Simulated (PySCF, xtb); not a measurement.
Be(Br)(iPr) (C3H7BeBr), SMILES C[CH](C)[Be][Br]. Other conformers were not sampled.

Harmonic wavenumbers (cm⁻¹) from xtb with GFN2-xTB at its own minimum, in rising order: 44, 67, 215, 236, 240, 259, 368, 425, 909, 944, 966, 997, 1010, 1094, 1170, 1269, 1306, 1415, 1429, 1504, 1515, 1515, 1521, 2860, 2984, 2988, 3016, 3021, 3026, 3028.

What does ωB97X-D3(BJ)/def2-SVP run with PySCF 2.14.0 give at its own minimum? (The exact figures need the calculation; the answer reports its results.)

82, 111, 230, 247, 276, 385, 400, 458, 884, 922, 972, 992, 1037, 1102, 1191, 1287, 1318, 1400, 1416, 1469, 1486, 1486, 1495, 3022, 3038, 3038, 3118, 3118, 3135, 3136. Paired by order, the mean absolute difference is 44 cm⁻¹ and the zero-point energies are 59.1 and 60.4 kcal/mol.
